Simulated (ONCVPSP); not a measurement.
Pseudopotential generation for astatine: ONCV, PBEsol, scalar-relativistic.

The input file (ONCVPSP 4.0.1):

```
# ATOM AND REFERENCE CONFIGURATION
# atsym  z   nc   nv     iexc    psfile
  At 85.00   10    5  -116133      upf
#
#   n    l    f
    1    0    2.00
    2    0    2.00
    2    1    6.00
    3    0    2.00
    3    1    6.00
    3    2   10.00
    4    0    2.00
    4    1    6.00
    4    2   10.00
    4    3   14.00
    5    0    2.00
    5    1    6.00
    5    2   10.00
    6    0    2.00
    6    1    4.00
#
# PSEUDOPOTENTIAL AND OPTIMIZATION
# lmax
    2
#
#   l,   rc,      ep,       ncon, nbas, qcut
    0    1.10    0.00    4    9    8.60
    1    1.65    0.00    4    8    6.90
    2    1.05    0.00    4    7    9.10
#
# LOCAL POTENTIAL
# lloc, lpopt,  rc(5),   dvloc0
    2    5    1.05    0.00
#
# VANDERBILT-KLEINMAN-BYLANDER PROJECTORs
# l, nproj, debl
    0    2    3.40
    1    2    3.20
    2    0    3.20
#
# MODEL CORE CHARGE
# icmod, fcfact, rcfact
    2    0.60    0.75
#
# LOG DERIVATIVE ANALYSIS
# epsh1, epsh2, depsh
   -9.00    5.00    0.04
#
# OUTPUT GRID
# rlmax, drl
    6.00    0.01
#
# TEST CONFIGURATIONS
# ncnf
    4
# nvcnf
#   n    l    f
    5
    5    0    2.00
    5    1    6.00
    5    2   10.00
    6    0    2.00
    6    1    5.00
#
    5
    5    0    2.00
    5    1    6.00
    5    2   10.00
    6    0    2.00
    6    1    3.00
#
    5
    5    0    2.00
    5    1    6.00
    5    2   10.00
    6    0    2.00
    6    1    2.00
#
    5
    5    0    2.00
    5    1    6.00
    5    2   10.00
    6    0    1.00
    6    1    5.00
#
```

Command:

```bash
oncvpsp.x < At.dat > At.out
```

Output (shortened: citation, most of the input echo, consistency checks and plot data are left out):

```
ONCVPSP  (Optimized Norm-Conservinng Vanderbilt PSeudopotential)
scalar-relativistic version 4.0.1

#   n    l    f        energy (Ha)
    1    0    2.00    -3.5250565E+03
    2    0    2.00    -6.3933403E+02
    2    1    6.00    -5.4367486E+02
    3    0    2.00    -1.5623407E+02
    3    1    6.00    -1.2910714E+02
    3    2   10.00    -1.0274511E+02
    4    0    2.00    -3.7037219E+01
    4    1    6.00    -2.8156178E+01
    4    2   10.00    -1.8283993E+01
    4    3   14.00    -7.4810785E+00
    5    0    2.00    -7.1860456E+00
    5    1    6.00    -4.6226990E+00
    5    2   10.00    -1.7849400E+00
    6    0    2.00    -1.0270138E+00
    6    1    4.00    -5.3331150E-01

Reference configufation results
  iterations    26
  all-electron total energy (Ha)   -2.28616049D+04

Begin loop to  construct optimized pseudo wave functions
and semi-local pseudopoentials for all angular momenta

Calculating optimized projector #   1

 for l=   0

    Fraction of norm inside rc  0.892442
    Optimizing pswf for qcut=   8.60 a_B^-1,  ecut=  37.01 Ha
    Residual kinetic energy error=  1.49D-03 Ha

    Energy error per electron        Cutoff
         Ha          eV             Ha
         0.01000     0.27211       30.54
         0.00100     0.02721       46.82
         0.00010     0.00272      185.49
         0.00001     0.00027      240.60

Calculating optimized projector #   2

 for l=   0

    Fraction of norm inside rc  0.074217
    Optimizing pswf for qcut=   8.60 a_B^-1,  ecut=  37.01 Ha
    Residual kinetic energy error=  1.21D-03 Ha

    Energy error per electron        Cutoff
         Ha          eV             Ha
         0.01000     0.27211       29.51
         0.00100     0.02721       38.13
         0.00010     0.00272       96.45
         0.00001     0.00027      220.50

Calculating optimized projector #   1

 for l=   1

    Fraction of norm inside rc  0.983737
    Optimizing pswf for qcut=   6.90 a_B^-1,  ecut=  23.84 Ha
    Residual kinetic energy error=  7.76D-05 Ha

    Energy error per electron        Cutoff
         Ha          eV             Ha
         0.01000     0.27211       16.81
         0.00100     0.02721       20.38
         0.00010     0.00272       23.71
         0.00001     0.00027       62.11

Calculating optimized projector #   2

 for l=   1

    Fraction of norm inside rc  0.140330
    Optimizing pswf for qcut=   6.90 a_B^-1,  ecut=  23.84 Ha
    Residual kinetic energy error=  2.46D-05 Ha

    Energy error per electron        Cutoff
         Ha          eV             Ha
         0.01000     0.27211       14.74
         0.00100     0.02721       18.74
         0.00010     0.00272       22.07
         0.00001     0.00027       31.44

Calculating optimized projector #   1

 for l=   2

    Fraction of norm inside rc  0.475209
    Optimizing pswf for qcut=   9.10 a_B^-1,  ecut=  41.45 Ha
    Residual kinetic energy error=  7.85D-04 Ha

    Energy error per electron        Cutoff
         Ha          eV             Ha
         0.01000     0.27211       23.27
         0.00100     0.02721       37.15
         0.00010     0.00272      125.85
         0.00001     0.00027      154.56

Construct Vanderbilt / Kleinmman-Bylander projectors

B matrix Hermiticity error, ll=   0
   1   2    2.1351E-03

  Orthonormal projector coefficients  1.2186E+01 -1.0017E+00

B matrix Hermiticity error, ll=   1
   1   2    9.0220E-04

  Orthonormal projector coefficients  6.6040E+00  1.8216E+00

Model core correction analysis
  based on d2Exc/dn_idn_j

d2excae - all-electron derivatives

   -3.159666D-02   -2.754513D-02   -1.840823D-02   -3.047212D-03
   -1.896030D-03
   -2.754519D-02   -2.694736D-02   -2.110737D-02   -4.007465D-03
   -1.994569D-03
   -1.840830D-02   -2.110740D-02   -2.141925D-02   -8.926634D-03
   -4.189628D-03
   -3.047212D-03   -4.007394D-03   -8.926345D-03   -2.267013D-02
   -1.828238D-02
   -1.896056D-03   -1.994571D-03   -4.189516D-03   -1.828192D-02
   -2.170874D-02

d2excps - pseudofunction derivatives with no core correction

   -4.543307D-02   -3.799931D-02   -2.326039D-02   -5.073743D-03
   -3.004455D-03
   -3.799985D-02   -3.384186D-02   -2.406050D-02   -5.695134D-03
   -2.848234D-03
   -2.326074D-02   -2.406060D-02   -2.355441D-02   -9.479780D-03
   -4.464947D-03
   -5.073858D-03   -5.695128D-03   -9.479489D-03   -2.297146D-02
   -1.846111D-02
   -3.004584D-03   -2.848273D-03   -4.464837D-03   -1.846065D-02
   -2.180214D-02

rms 2nd derivative error    4.670818E-03

amplitude prefactor, scale prefactor
   17.1246    1.1019

d2excps - pseudofunction derivatives with core correction

   -2.938485D-02   -2.643180D-02   -1.933861D-02   -2.747796D-03
   -1.664542D-03
   -2.643185D-02   -2.536936D-02   -2.118769D-02   -4.034673D-03
   -1.864347D-03
   -1.933866D-02   -2.118768D-02   -2.258906D-02   -8.936557D-03
   -4.126154D-03
   -2.747784D-03   -4.034602D-03   -8.936264D-03   -2.262493D-02
   -1.826663D-02
   -1.664557D-03   -1.864344D-03   -4.126042D-03   -1.826618D-02
   -2.168926D-02

rms 2nd derivative error    7.295702E-04

Pseudoatom total energy -264.491112

Diagnostic tests using Vanderbilt-Kleinman-Bylander pseudopotentials
  1 or more projectors used as specified by nproj input data

   l    rcore       rmatch      e in        delta e   norm test  slope test

   0   1.1052282   1.1387853  -7.1860456  -0.0000311   1.0004752   1.0004803
   0   1.1052282   1.1387853  -1.0270138   0.0000471   1.0001285   1.0001249

   1   1.6501243   1.7002256  -4.6226990   0.0000217   1.0001442   1.0001256
   1   1.6501243   1.7002256  -0.5333115   0.0000151   1.0001003   1.0000510

   2   1.0535814   1.0855704  -1.7849400  -0.0000019   1.0000060   1.0000365

 Testing for bound ghosts
   n   l    E NL Schr. Eq   E Basis Diag.   E Cutoff

   1   0       -7.186077       -7.186074    286.81
   2   0       -1.026967       -0.943421    286.81

   2   1       -4.622677       -4.622591    112.42
   3   1       -0.533296       -0.515899    112.42

 Testing for highly-localized positive-energy ghosts
       l    <radius>/rc     E Basis Diag.   E Cutoff

Test configuration 0

   n   l     f        eae           eps        diff
   1   0  2.0000-3525.05645504
   2   0  2.0000 -639.33403153
   2   1  6.0000 -543.67485545
   3   0  2.0000 -156.23406634
   3   1  6.0000 -129.10714042
   3   2 10.0000 -102.74510559
   4   0  2.0000  -37.03721858
   4   1  6.0000  -28.15617840
   4   2 10.0000  -18.28399340
   4   3 14.0000   -7.48107845
   5   0  2.0000   -7.18604563   -7.18607676   -3.11D-05
   5   1  6.0000   -4.62269898   -4.62267731    2.17D-05
   5   2 10.0000   -1.78494002   -1.78494196   -1.94D-06
   6   0  2.0000   -1.02701380   -1.02696670    4.71D-05
   6   1  4.0000   -0.53331150   -0.53329645    1.51D-05

    Total energies and differences
      AE_ref= -2.28616049D+04  AE_tst= -2.28616049D+04  dif=  0.00D+00
      PS_ref= -2.64491112D+02  PS_tst= -2.64491112D+02  dif= -3.41D-13
      PSP excitation error=  3.41D-13

Test configuration 1

   n   l     f        eae           eps        diff
   1   0  2.0000-3524.72213535
   2   0  2.0000 -639.00074439
   2   1  6.0000 -543.34148394
   3   0  2.0000 -155.90119761
   3   1  6.0000 -128.77426620
   3   2 10.0000 -102.41224829
   4   0  2.0000  -36.70466288
   4   1  6.0000  -27.82366219
   4   2 10.0000  -17.95153008
   4   3 14.0000   -7.14867247
   5   0  2.0000   -6.85459609   -6.85425112    3.45D-04
   5   1  6.0000   -4.29153009   -4.29122667    3.03D-04
   5   2 10.0000   -1.45522405   -1.45524065   -1.66D-05
   6   0  2.0000   -0.71423408   -0.71417835    5.57D-05
   6   1  5.0000   -0.24596091   -0.24593942    2.15D-05

    Total energies and differences
      AE_ref= -2.28616049D+04  AE_tst= -2.28619915D+04  dif= -3.87D-01
      PS_ref= -2.64491112D+02  PS_tst= -2.64877876D+02  dif= -3.87D-01
      PSP excitation error=  1.69D-04

Test configuration 2

   n   l     f        eae           eps        diff
   1   0  2.0000-3525.43579402
   2   0  2.0000 -639.71147259
   2   1  6.0000 -544.05244467
   3   0  2.0000 -156.61069991
   3   1  6.0000 -129.48378170
   3   2 10.0000 -103.12172521
   4   0  2.0000  -37.41321518
   4   1  6.0000  -28.53209197
   4   2 10.0000  -18.65980205
   4   3 14.0000   -7.85677438
   5   0  2.0000   -7.55980907   -7.56053936   -7.30D-04
   5   1  6.0000   -4.99584070   -4.99634992   -5.09D-04
   5   2 10.0000   -2.15533351   -2.15532751    6.00D-06
   6   0  2.0000   -1.37216931   -1.37217107   -1.76D-06
   6   1  3.0000   -0.85022248   -0.85025143   -2.90D-05

    Total energies and differences
      AE_ref= -2.28616049D+04  AE_tst= -2.28609156D+04  dif=  6.89D-01
      PS_ref= -2.64491112D+02  PS_tst= -2.63801472D+02  dif=  6.90D-01
      PSP excitation error= -3.51D-04

Test configuration 3

   n   l     f        eae           eps        diff
   1   0  2.0000-3525.85280069
   2   0  2.0000 -640.12562685
   2   1  6.0000 -544.46681696
   3   0  2.0000 -157.02360211
   3   1  6.0000 -129.89669355
   3   2 10.0000 -103.53461309
   4   0  2.0000  -37.82510325
   4   1  6.0000  -28.94384619
   4   2 10.0000  -19.07139203
   4   3 14.0000   -8.26818877
   5   0  2.0000   -7.96817017   -7.96996959   -1.80D-03
   5   1  6.0000   -5.40317430   -5.40450467   -1.33D-03
   5   2 10.0000   -2.55847250   -2.55848230   -9.80D-06
   6   0  2.0000   -1.74204261   -1.74215683   -1.14D-04
   6   1  2.0000   -1.18981852   -1.18995325   -1.35D-04

    Total energies and differences
      AE_ref= -2.28616049D+04  AE_tst= -2.28598978D+04  dif=  1.71D+00
      PS_ref= -2.64491112D+02  PS_tst= -2.62783047D+02  dif=  1.71D+00
      PSP excitation error= -9.47D-04

Test configuration 4

   n   l     f        eae           eps        diff
   1   0  2.0000-3525.12249787
   2   0  2.0000 -639.39898697
   2   1  6.0000 -543.73963995
   3   0  2.0000 -156.29959315
   3   1  6.0000 -129.17263863
   3   2 10.0000 -102.81053181
   4   0  2.0000  -37.10280582
   4   1  6.0000  -28.22168285
   4   2 10.0000  -18.34939678
   4   3 14.0000   -7.54644457
   5   0  2.0000   -7.25020038   -7.25015182    4.86D-05
   5   1  6.0000   -4.68590782   -4.68568665    2.21D-04
   5   2 10.0000   -1.84366109   -1.84344562    2.15D-04
   6   0  1.0000   -1.06386965   -1.06385361    1.60D-05
   6   1  5.0000   -0.55960758   -0.55959436    1.32D-05

    Total energies and differences
      AE_ref= -2.28616049D+04  AE_tst= -2.28611060D+04  dif=  4.99D-01
      PS_ref= -2.64491112D+02  PS_tst= -2.63992110D+02  dif=  4.99D-01
      PSP excitation error= -6.55D-05
```

The run took about 4.1 s on one core of a shared server CPU.
